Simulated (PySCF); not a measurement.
Isomers of C2H13O2PSi3.

All values: PBE0/pcSseg-1 (PySCF) at GFN2-xTB geometries, gas phase, one conformer each.

(1) Rank by the highest IAO charge on any atom, highest value first.
A. `[CH3:1][SiH2:2][O:3][Si@@:4]([CH3:5])([PH2:6])[O:7][SiH3:8]` with C1–Si2–O3–Si4 36°, Si2–O3–Si4–C5 173°, O3–Si4–P6–H -70° and -163°, O3–Si4–O7–Si8 -33°
B. `[CH3:1][CH2:2][O:3][SiH2:4][O:5][Si@@H:6]([SiH3:7])[PH2:8]` with C1–C2–O3–Si4 -174°, C2–O3–Si4–O5 179°, O3–Si4–O5–Si6 24°, Si4–O5–Si6–Si7 -27°, O5–Si6–P8–H 179° and -88°
C. `[CH3:1][O:2][SiH:3]([O:4][CH3:5])[P:6]([SiH3:7])[SiH3:8]` with C1–O2–Si3–O4 161°, O2–Si3–O4–C5 56°, O2–Si3–P6–Si7 62°
D. `[CH3:1][O:2][SiH2:3][O:4][Si@H:5]([PH2:6])[CH2:7][SiH3:8]` with C1–O2–Si3–O4 -52°, O2–Si3–O4–Si5 -10°, Si3–O4–Si5–P6 79°, O4–Si5–P6–H 74° and 167°, O4–Si5–C7–Si8 -41°
E. `[OH:1][CH2:2][CH2:3][O:4][SiH2:5][P:6]([SiH3:7])[SiH3:8]` with H–O1–C2–C3 -45°, O1–C2–C3–O4 59°, C2–C3–O4–Si5 79°, C3–O4–Si5–P6 39°, O4–Si5–P6–Si7 65°
F. `[CH3:1][CH2:2][O:3][Si@H:4]([OH:5])[SiH2:6][SiH2:7][PH2:8]` with C1–C2–O3–Si4 -89°, C2–O3–Si4–O5 -60°, O3–Si4–O5–H -61°, O3–Si4–Si6–Si7 -21°, Si4–Si6–Si7–P8 -143°

(2) Rank by dipole moment, lowest first.
A. `[CH3:1][CH2:2][O:3][Si@H:4]([OH:5])[SiH2:6][SiH2:7][PH2:8]` with C1–C2–O3–Si4 -89°, C2–O3–Si4–O5 -60°, O3–Si4–O5–H -61°, O3–Si4–Si6–Si7 -21°, Si4–Si6–Si7–P8 -143°
B. `[CH3:1][O:2][SiH2:3][O:4][Si@H:5]([PH2:6])[CH2:7][SiH3:8]` with C1–O2–Si3–O4 -52°, O2–Si3–O4–Si5 -10°, Si3–O4–Si5–P6 79°, O4–Si5–P6–H 74° and 167°, O4–Si5–C7–Si8 -41°
C. `[CH3:1][SiH2:2][O:3][Si@@:4]([CH3:5])([PH2:6])[O:7][SiH3:8]` with C1–Si2–O3–Si4 36°, Si2–O3–Si4–C5 173°, O3–Si4–P6–H -70° and -163°, O3–Si4–O7–Si8 -33°
D. `[OH:1][CH2:2][CH2:3][O:4][SiH2:5][P:6]([SiH3:7])[SiH3:8]` with H–O1–C2–C3 -45°, O1–C2–C3–O4 59°, C2–C3–O4–Si5 79°, C3–O4–Si5–P6 39°, O4–Si5–P6–Si7 65°
E. `[CH3:1][O:2][SiH:3]([O:4][CH3:5])[P:6]([SiH3:7])[SiH3:8]` with C1–O2–Si3–O4 161°, O2–Si3–O4–C5 56°, O2–Si3–P6–Si7 62°
F. `[CH3:1][O:2][CH2:3][O:4][SiH2:5][P:6]([SiH3:7])[SiH3:8]` with C1–O2–C3–O4 -70°, O2–C3–O4–Si5 -48°, C3–O4–Si5–P6 175°, O4–Si5–P6–Si7 66°

(3) Rank by the highest Hirshfeld charge on any atom, lowest value first.
A. `[CH3:1][O:2][SiH:3]([O:4][CH3:5])[P:6]([SiH3:7])[SiH3:8]` with C1–O2–Si3–O4 161°, O2–Si3–O4–C5 56°, O2–Si3–P6–Si7 62°
B. `[OH:1][CH2:2][CH2:3][O:4][SiH2:5][P:6]([SiH3:7])[SiH3:8]` with H–O1–C2–C3 -45°, O1–C2–C3–O4 59°, C2–C3–O4–Si5 79°, C3–O4–Si5–P6 39°, O4–Si5–P6–Si7 65°
C. `[CH3:1][SiH2:2][O:3][Si@@:4]([CH3:5])([PH2:6])[O:7][SiH3:8]` with C1–Si2–O3–Si4 36°, Si2–O3–Si4–C5 173°, O3–Si4–P6–H -70° and -163°, O3–Si4–O7–Si8 -33°
D. `[CH3:1][CH2:2][O:3][Si@H:4]([OH:5])[SiH2:6][SiH2:7][PH2:8]` with C1–C2–O3–Si4 -89°, C2–O3–Si4–O5 -60°, O3–Si4–O5–H -61°, O3–Si4–Si6–Si7 -21°, Si4–Si6–Si7–P8 -143°
E. `[CH3:1][C@@H:2]([SiH3:3])[O:4][Si@@H:5]([PH2:6])[O:7][SiH3:8]` with C1–C2–O4–Si5 84°, C2–O4–Si5–P6 35°, O4–Si5–P6–H -89° and 177°, O4–Si5–O7–Si8 -26°
F. `[CH3:1][O:2][CH2:3][O:4][SiH2:5][P:6]([SiH3:7])[SiH3:8]` with C1–O2–C3–O4 -70°, O2–C3–O4–Si5 -48°, C3–O4–Si5–P6 175°, O4–Si5–P6–Si7 66°

## Answers

(1) A (+1.290 e), B (+1.226 e), D (+1.202 e), C (+1.168 e), F (+1.078 e), E (+0.822 e).

(2) C (0.22 D), F (0.98 D), B (1.32 D), E (1.55 D), D (2.17 D), A (2.63 D).

(3) F (+0.321 e), B (+0.333 e), D (+0.376 e), A (+0.396 e), E (+0.412 e), C (+0.449 e).

All values together:

| SMILES | μ (D) | HOMO (eV) | LUMO (eV) | lowest IAO charge (e) | highest IAO charge (e) | lowest Hirshfeld charge (e) | highest Hirshfeld charge (e) |
| --- | --- | --- | --- | --- | --- | --- | --- |
| C[SiH2]O[Si@@](C)(P)O[SiH3] | 0.22 | -7.24 | 0.09 | -0.886 (O) | +1.290 (Si) | -0.307 (O) | +0.449 (Si) |
| C[C@@H]([SiH3])O[Si@@H](P)O[SiH3] | 1.10 | -7.33 | 0.19 | -0.883 (O) | +1.181 (Si) | -0.303 (O) | +0.412 (Si) |
| CO[SiH](OC)P([SiH3])[SiH3] | 1.55 | -7.03 | 0.10 | -0.647 (O) | +1.168 (Si) | -0.229 (O) | +0.396 (Si) |
| CO[SiH2]O[Si@H](P)C[SiH3] | 1.32 | -7.41 | 0.18 | -0.884 (O) | +1.202 (Si) | -0.302 (O) | +0.446 (Si) |
| COCO[SiH2]P([SiH3])[SiH3] | 0.98 | -7.11 | -0.25 | -0.647 (O) | +0.822 (Si) | -0.225 (O) | +0.321 (Si) |
| CCO[Si@H](O)[SiH2][SiH2]P | 2.63 | -7.26 | -0.53 | -0.784 (O) | +1.078 (Si) | -0.308 (O) | +0.376 (Si) |
| OCCO[SiH2]P([SiH3])[SiH3] | 2.17 | -7.29 | -0.52 | -0.638 (O) | +0.822 (Si) | -0.236 (O) | +0.333 (Si) |
| CO[Si@@H](O[SiH3])[Si@@H](C)P | 1.67 | -7.13 | -0.51 | -0.890 (O) | +1.076 (Si) | -0.306 (O) | +0.388 (Si) |
| CCO[SiH2]O[Si@@H]([SiH3])P | 2.42 | -7.23 | -0.28 | -0.880 (O) | +1.226 (Si) | -0.306 (O) | +0.449 (Si) |

Conformers: `[CH3:1][SiH2:2][O:3][Si@@:4]([CH3:5])([PH2:6])[O:7][SiH3:8]` with C1–Si2–O3–Si4 36°, Si2–O3–Si4–C5 173°, O3–Si4–P6–H -70° and -163°, O3–Si4–O7–Si8 -33°; `[CH3:1][C@@H:2]([SiH3:3])[O:4][Si@@H:5]([PH2:6])[O:7][SiH3:8]` with C1–C2–O4–Si5 84°, C2–O4–Si5–P6 35°, O4–Si5–P6–H -89° and 177°, O4–Si5–O7–Si8 -26°; `[CH3:1][O:2][SiH:3]([O:4][CH3:5])[P:6]([SiH3:7])[SiH3:8]` with C1–O2–Si3–O4 161°, O2–Si3–O4–C5 56°, O2–Si3–P6–Si7 62°; `[CH3:1][O:2][SiH2:3][O:4][Si@H:5]([PH2:6])[CH2:7][SiH3:8]` with C1–O2–Si3–O4 -52°, O2–Si3–O4–Si5 -10°, Si3–O4–Si5–P6 79°, O4–Si5–P6–H 74° and 167°, O4–Si5–C7–Si8 -41°; `[CH3:1][O:2][CH2:3][O:4][SiH2:5][P:6]([SiH3:7])[SiH3:8]` with C1–O2–C3–O4 -70°, O2–C3–O4–Si5 -48°, C3–O4–Si5–P6 175°, O4–Si5–P6–Si7 66°; `[CH3:1][CH2:2][O:3][Si@H:4]([OH:5])[SiH2:6][SiH2:7][PH2:8]` with C1–C2–O3–Si4 -89°, C2–O3–Si4–O5 -60°, O3–Si4–O5–H -61°, O3–Si4–Si6–Si7 -21°, Si4–Si6–Si7–P8 -143°; `[OH:1][CH2:2][CH2:3][O:4][SiH2:5][P:6]([SiH3:7])[SiH3:8]` with H–O1–C2–C3 -45°, O1–C2–C3–O4 59°, C2–C3–O4–Si5 79°, C3–O4–Si5–P6 39°, O4–Si5–P6–Si7 65°; `[CH3:1][O:2][Si@@H:3]([O:4][SiH3:5])[Si@@H:6]([CH3:7])[PH2:8]` with C1–O2–Si3–O4 47°, O2–Si3–O4–Si5 76°, O2–Si3–Si6–C7 80°, Si3–Si6–P8–H -136° and -44°; `[CH3:1][CH2:2][O:3][SiH2:4][O:5][Si@@H:6]([SiH3:7])[PH2:8]` with C1–C2–O3–Si4 -174°, C2–O3–Si4–O5 179°, O3–Si4–O5–Si6 24°, Si4–O5–Si6–Si7 -27°, O5–Si6–P8–H 179° and -88°.

Cost: 9 timed runs behind this (PBE0/pcSseg-1 NMR shielding; inputs of 21 atoms) needed 44 s to 2.5 min of wall time each (median 51 s), on one thread of various Arm Neoverse and Intel Xeon processors. The hosts were shared with other jobs, which can slow a run.
